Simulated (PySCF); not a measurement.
# Substituent effects on chemical shifts

Parent skeleton `[CH:1]#[C:2][C:3]1=[CH:4][SiH2:5][CH:6]1[CH3:7]`; one hydrogen on atom 1 is replaced by X. Hydrogens on one atom are averaged.

- NMR shieldings at PBE0/pcSseg-1/GIAO
- structure optimised with GFN2-xTB
- code: PySCF 2.14.0 with density-fitted response routines
- one averaged value for each set of equivalent atoms, a single conformation, relativity neglected, no solvent model

Shifts are taken against calculated references (same method and geometry level): $^{13}$C (σref 186.93), $^{29}$Si (σref 349.16), $^{1}$H (σref 31.72) against TMS.

Known members:
```json
{"X": "CH2NH2", "C1": "108.4", "C2": "86.9", "C3": "160.2", "C4": "144.0", "Si5": "-40.3", "C6": "35.8", "C7": "19.7", "H(C4)": "6.29", "H(Si5)": "4.67"}
{"X": "CH=NMe", "C1": "102.1", "C2": "93.4", "C3": "159.2", "C4": "153.0", "Si5": "-40.0", "C6": "36.0", "C7": "19.5", "H(C4)": "6.72", "H(Si5)": "4.70"}
{"X": "CH2SiH3", "C1": "104.9", "C2": "83.3", "C3": "160.7", "C4": "141.8", "Si5": "-41.4", "C6": "36.0", "C7": "19.6", "H(C4)": "6.15", "H(Si5)": "4.67"}
```

Four more derivatives gave (δ, ppm):
```tsv
compound	C1	C2	C3	C4	Si5	C6	C7	H(C4)	H(Si5)
1	112.1	79.3	160.1	142.9	-41.0	35.5	19.4	6.24	4.66
2	98.1	89.9	157.9	158.8	-38.8	36.1	19.2	6.95	4.72
3	97.5	97.6	156.9	152.0	-38.5	36.0	19.5	6.62	4.73
4	95.4	84.9	158.0	154.9	-39.2	36.1	19.3	6.73	4.71
```

Q: Their substituents are CHCl2, COCH3, CONH2, cPr. Which is which?

A: 1: X = cPr (C[C@@H]1[SiH2]C=C1C#CC1CC1); 2: X = COCH3 (CC(=O)C#CC1=C[SiH2][C@H]1C); 3: X = CHCl2 (C[C@H]1[SiH2]C=C1C#CC(Cl)Cl); 4: X = CONH2 (C[C@H]1[SiH2]C=C1C#CC(N)=O).

Run times: 7 timed runs behind this (PBE0/pcSseg-1 NMR shielding; inputs of 18 to 22 atoms) took 46 s to 2.2 min of wall time each (median 88 s), on one thread of Arm Neoverse N1 or Intel Xeon 6975P-C. The hosts were shared, so the times are rough.
